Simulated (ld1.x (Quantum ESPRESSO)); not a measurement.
**Building the PAW potential for copper (Cu) (PBE, scalar-relativistic).**

Input for ld1.x (Quantum ESPRESSO) 7.5:

```
&input
   title='Cu', zed=29., rel=1, dft='PBE', iswitch=3,
   config='[Ar] 3d10 4s0 4p1',
   nld=3, rlderiv=4.25, eminld=-3.0, emaxld=5.0, deld=0.02
 /
 &inputp
   pseudotype=3, lpaw=.true., tm=.true., lloc=-2, rcloc=1.30,
   nlcc=.true., new_core_ps=.true., rcore=1.00,
   which_augfun='BESSEL', rmatch_augfun=1.30,
   file_pseudopw='Cu.UPF', file_wfcaegen='ae.wfc', file_wfcncgen='nc.wfc', file_beta='beta', file_chi='chi', file_wfcusgen='us.wfc'
 /
6
4S  1  0   0.00   0.00  1.90  2.40  0.0
4S  1  0   0.00   3.85  1.90  2.40  0.0
4P  2  1   1.00   0.00  3.60  3.90  0.0
4P  2  1   0.00   0.35  3.60  3.90  0.0
3D  3  2  10.00   0.00  1.30  1.65  0.0
3D  3  2   0.00   3.15  1.30  1.65  0.0
 &test
   configts(1)='3d10 4s0 4p1'
 /
```

Command:

```bash
ld1.x < Cu.in > Cu.out
```

Resulting log (shortened: banner, matrices, multipoles, cross overlaps and the repeated all-electron block are left out):

```
Program LD1 v.7.5
     --------------------------- All-electron run ----------------------------

     Cu
     scalar relativistic calculation

     atomic number is 29.00
     dft =PBE   lsd =0 sic =0 latt =0  beta=0.20 tr2=1.0E-14
     Exchange-correlation= PBE
                           (   1   4   3   4   0   0   0)
     mesh =1199 r(mesh) = 100.25372 a.u. xmin = -7.00 dx = 0.01250
     1 Ry =  13.60569312 eV, c = 137.03599908

     n l     nl                  e(Ry)          e(Ha)          e(eV)
     1 0     1S 1( 2.00)      -650.7051      -325.3526     -8853.2942
     2 0     2S 1( 2.00)       -78.2353       -39.1176     -1064.4451
     2 1     2P 1( 6.00)       -67.5422       -33.7711      -918.9589
     3 0     3S 1( 2.00)        -8.5869        -4.2934      -116.8306
     3 1     3P 1( 6.00)        -5.4600        -2.7300       -74.2876
     3 2     3D 1(10.00)        -0.5257        -0.2629        -7.1526
     4 0     4S 1( 0.00)        -0.4461        -0.2231        -6.0698
     4 1     4P 1( 1.00)        -0.1260        -0.0630        -1.7148

     final scf error:  3.6E-15 reached in  34 iterations

     Etot =   -3309.397502 Ry,   -1654.698751 Ha,  -45026.646836 eV

     Ekin =    3358.624779 Ry,    1679.312389 Ha,   45696.418052 eV
     Encl =   -7964.394061 Ry,   -3982.197031 Ha, -108361.101510 eV
     Eh   =    1431.337197 Ry,     715.668598 Ha,   19474.334651 eV
     Exc  =    -134.965416 Ry,     -67.482708 Ha,   -1836.298029 eV

     normalization and overlap integrals

     s(1S/1S) =  1.000000  <r> =   0.0521  <r2> =    0.0037  r(max) =   0.0341
     s(2S/2S) =  1.000000  <r> =   0.2352  <r2> =    0.0653  r(max) =   0.1960
     s(2P/2P) =  1.000000  <r> =   0.2064  <r2> =    0.0523  r(max) =   0.1585
     s(3S/3S) =  1.000000  <r> =   0.7123  <r2> =    0.5870  r(max) =   0.6112
     s(3P/3P) =  1.000000  <r> =   0.7500  <r2> =    0.6660  r(max) =   0.6189
     s(3D/3D) =  1.000000  <r> =   1.0293  <r2> =    1.4925  r(max) =   0.6036
     s(4S/4S) =  1.000000  <r> =   2.8139  <r2> =    9.3218  r(max) =   2.2149
     s(4P/4P) =  1.000000  <r> =   4.5203  <r2> =   24.8609  r(max) =   3.3458

     ------------------------ End of All-electron run ------------------------

     --------------------- Generating PAW atomic setup --------------------

      Generating local potential from pseudized AE potential:
      Matching radius rcloc =   1.3000
      Enforcing V''(0)=0 (lloc=-2)

      Local pseudo, rcloc= 1.294 Estimated cut-off energy=    19.20 Ry

      Computing core charge for nlcc:

       r > 1.01 : true rho core
      Core charge pseudized with two Bessel functions
      Integrated core pseudo-charge :   9.76
      Wfc-us  4S rcutus= 2.417  Estimated cut-off energy=     7.79 Ry
      Wfc-us  4S rcutus= 2.417  Estimated cut-off energy=    18.62 Ry
      Wfc-us  4P rcutus= 3.887  Estimated cut-off energy=     5.03 Ry
      Wfc-us  4P rcutus= 3.887  Estimated cut-off energy=     7.25 Ry
      Wfc-us  3D rcutus= 1.661  Estimated cut-off energy=    42.31 Ry
      Wfc-us  3D rcutus= 1.661  Estimated cut-off energy=    37.43 Ry

     Required augmentation: BESSEL   radius:    1.300000
     Suggested rho cutoff for augmentation:  57.83 Ry

     Estimated PAW energy = -212.675700 Ryd

     ------------------- End of pseudopotential generation -------------------

     Computing logarithmic derivative in   4.26940
     Computing logarithmic derivative in   4.26940
     Computing the partial wave expansion
     R is outside the sphere for l=    0 j= 0.00
     R is outside the sphere for l=    0 j= 0.00
     R is outside the sphere for l=    1 j= 0.00
     R is outside the sphere for l=    1 j= 0.00
     R is outside the sphere for l=    2 j= 0.00
     R is outside the sphere for l=    2 j= 0.00

     ---------------------- Testing the pseudopotential ----------------------

     Cu
     scalar relativistic calculation

     atomic number is 29.00   valence charge is 11.00
     dft = SLA  PW   PBX  PBC   lsd =0 sic =0 latt =0  beta=0.20 tr2=1.0E-14
     mesh =1199 r(mesh) = 100.25372 xmin = -7.00 dx = 0.01250

     n l     nl             e AE (Ry)        e PS (Ry)    De AE-PS (Ry)
     3 2     3D   1(10.00)       -0.52571       -0.52573        0.00002
     1 0     4S   1( 0.00)       -0.44612       -0.44613        0.00001
     2 1     4P   1( 1.00)       -0.12603       -0.12604        0.00000

     eps = 3.9E-17  iter =  6

     Etot =   -3309.397502 Ry,   -1654.698751 Ha,  -45026.646836 eV
     Etotps =  -212.675712 Ry,    -106.337856 Ha,   -2893.600472 eV

     Ekin =     187.556419 Ry,      93.778210 Ha,    2551.835086 eV
     Encl =    -364.123844 Ry,    -182.061922 Ha,   -4954.157282 eV
     Ehrt =      98.857102 Ry,      49.428551 Ha,    1345.019390 eV
     Ecxc =    -134.965389 Ry,     -67.482695 Ha,   -1836.297665 eV
     (Ecc =     -20.986051 Ry,     -10.493025 Ha,    -285.529765 eV)

     ---------------------- End of pseudopotential test ----------------------
```

Generation and configuration tests took about 2 s on one core of a shared server CPU.

Transferability test of the new file with ld1.x, input:

```
&input
   title='Cu', zed=29., rel=1, dft='PBE', iswitch=2,
   config='[Ar] 3d10 4s0 4p1'
 /
 &test
   file_pseudo='Cu.UPF', nconf=8,
   configts(1)='3d10 4s0 4p1',
   configts(2)='3d10 4s1 4p0',
   configts(3)='3d10 4s0 4p0',
   configts(4)='3d9 4s0 4p0',
   configts(5)='3d9 4s2 4p0',
   configts(6)='3d8 4s0 4p0',
   configts(7)='3d10 4s0.5 4p0',
   configts(8)='3d9 4s1 4p0'
 /
```

```bash
ld1.x < Cu.test.in > Cu.test.out
```

Pseudopotential blocks of its output, shortened (energy terms left out):

```
     ---------------------- Testing the pseudopotential ----------------------

     n l     nl             e AE (Ry)        e PS (Ry)    De AE-PS (Ry)
     3 2     3D   1(10.00)       -0.52571       -0.52573        0.00002
     1 0     4S   1( 0.00)       -0.44612       -0.44613        0.00001
     2 1     4P   1( 1.00)       -0.12603       -0.12604        0.00000

     eps = 3.9E-17  iter =  6

     Etot =   -3309.397502 Ry,   -1654.698751 Ha,  -45026.646835 eV
     Etotps =  -212.675712 Ry,    -106.337856 Ha,   -2893.600472 eV

     ---------------------- End of pseudopotential test ----------------------

          ---------------------- Testing the pseudopotential ----------------------

     n l     nl             e AE (Ry)        e PS (Ry)    De AE-PS (Ry)
     3 2     3D   1(10.00)       -0.37027       -0.37040        0.00014
     1 0     4S   1( 1.00)       -0.33878       -0.33850       -0.00028
     2 1     4P   1( 0.00)       -0.05121       -0.05118       -0.00003

     eps = 7.0E-15  iter = 10

     Etot =   -3309.701531 Ry,   -1654.850765 Ha,  -45030.783357 eV
     Etotps =  -212.979660 Ry,    -106.489830 Ha,   -2897.735902 eV
     dEtot_ae =      -0.304029 Ry
     dEtot_ps =      -0.303948 Ry,   Delta E=      -0.000080 Ry

     ---------------------- End of pseudopotential test ----------------------

          ---------------------- Testing the pseudopotential ----------------------

     n l     nl             e AE (Ry)        e PS (Ry)    De AE-PS (Ry)
     3 2     3D   1(10.00)       -1.00387       -1.00320       -0.00067
     1 0     4S   1( 0.00)       -0.87409       -0.87437        0.00028
     2 1     4P   1( 0.00)       -0.48142       -0.48157        0.00015

     eps = 8.5E-15  iter =  8

     Etot =   -3309.102669 Ry,   -1654.551334 Ha,  -45022.635421 eV
     Etotps =  -212.380802 Ry,    -106.190401 Ha,   -2889.588023 eV
     dEtot_ae =       0.294834 Ry
     dEtot_ps =       0.294910 Ry,   Delta E=      -0.000076 Ry

     ---------------------- End of pseudopotential test ----------------------

          ---------------------- Testing the pseudopotential ----------------------

     n l     nl             e AE (Ry)        e PS (Ry)    De AE-PS (Ry)
     3 2     3D   1( 9.00)       -2.17762       -2.19097        0.01335  !
     1 0     4S   1( 0.00)       -1.64243       -1.64313        0.00070
     2 1     4P   1( 0.00)       -1.12816       -1.13046        0.00230

     eps = 2.9E-16  iter =  9

     Etot =   -3307.534761 Ry,   -1653.767381 Ha,  -45001.302955 eV
     Etotps =  -210.808265 Ry,    -105.404133 Ha,   -2868.192567 eV
     dEtot_ae =       1.862741 Ry
     dEtot_ps =       1.867447 Ry,   Delta E=      -0.004706 Ry

     ---------------------- End of pseudopotential test ----------------------

          ---------------------- Testing the pseudopotential ----------------------

     n l     nl             e AE (Ry)        e PS (Ry)    De AE-PS (Ry)
     3 2     3D   1( 9.00)       -0.69958       -0.70874        0.00916  !
     1 0     4S   1( 2.00)       -0.42717       -0.42695       -0.00022
     2 1     4P   1( 0.00)       -0.08609       -0.08577       -0.00031

     eps = 3.8E-15  iter = 12

     Etot =   -3309.556741 Ry,   -1654.778371 Ha,  -45028.813395 eV
     Etotps =  -212.830624 Ry,    -106.415312 Ha,   -2895.708151 eV
     dEtot_ae =      -0.159239 Ry
     dEtot_ps =      -0.154912 Ry,   Delta E=      -0.004328 Ry

     ---------------------- End of pseudopotential test ----------------------

          ---------------------- Testing the pseudopotential ----------------------

     n l     nl             e AE (Ry)        e PS (Ry)    De AE-PS (Ry)
     3 2     3D   1( 8.00)       -3.59499       -3.65381        0.05882  !
     1 0     4S   1( 0.00)       -2.53770       -2.54688        0.00917  !
     2 1     4P   1( 0.00)       -1.91536       -1.94509        0.02972  !

     eps = 5.3E-15  iter =  7

     Etot =   -3304.666857 Ry,   -1652.333428 Ha,  -44962.283127 eV
     Etotps =  -207.907494 Ry,    -103.953747 Ha,   -2828.725556 eV
     dEtot_ae =       4.730645 Ry
     dEtot_ps =       4.768218 Ry,   Delta E=      -0.037573 Ry

     ---------------------- End of pseudopotential test ----------------------

          ---------------------- Testing the pseudopotential ----------------------

     n l     nl             e AE (Ry)        e PS (Ry)    De AE-PS (Ry)
     3 2     3D   1(10.00)       -0.67108       -0.67082       -0.00026
     1 0     4S   1( 0.50)       -0.59517       -0.59505       -0.00012
     2 1     4P   1( 0.00)       -0.25132       -0.25127       -0.00005

     eps = 2.9E-16  iter =  9

     Etot =   -3309.469123 Ry,   -1654.734561 Ha,  -45027.621283 eV
     Etotps =  -212.747333 Ry,    -106.373666 Ha,   -2894.574923 eV
     dEtot_ae =      -0.071621 Ry
     dEtot_ps =      -0.071621 Ry,   Delta E=       0.000000 Ry

     ---------------------- End of pseudopotential test ----------------------

          ---------------------- Testing the pseudopotential ----------------------

     n l     nl             e AE (Ry)        e PS (Ry)    De AE-PS (Ry)
     3 2     3D   1( 9.00)       -1.38593       -1.39677        0.01084  !
     1 0     4S   1( 1.00)       -0.99920       -0.99918       -0.00002
     2 1     4P   1( 0.00)       -0.56486       -0.56506        0.00020

     eps = 6.9E-15  iter =  9

     Etot =   -3308.850568 Ry,   -1654.425284 Ha,  -45019.205425 eV
     Etotps =  -212.124524 Ry,    -106.062262 Ha,   -2886.101178 eV
     dEtot_ae =       0.546934 Ry
     dEtot_ps =       0.551188 Ry,   Delta E=      -0.004254 Ry

     ---------------------- End of pseudopotential test ----------------------
```
